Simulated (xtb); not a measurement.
Here is a job for xtb.
```
$ xtb mol.xyz --gfn 2 --uhf 2 --opt vtight --json

# file mol.xyz
2

O      0.06286283    -0.08831420    -0.77978963
S     -0.03532055     0.05085800     0.71215073
```

Give the total energy at the end of the optimisation at the level GFN2-xTB run with xtb 6.7.1.

-7.2350 Eh

Estimate the dipole moment that GFN2-xTB returns for this input.

1.83 D
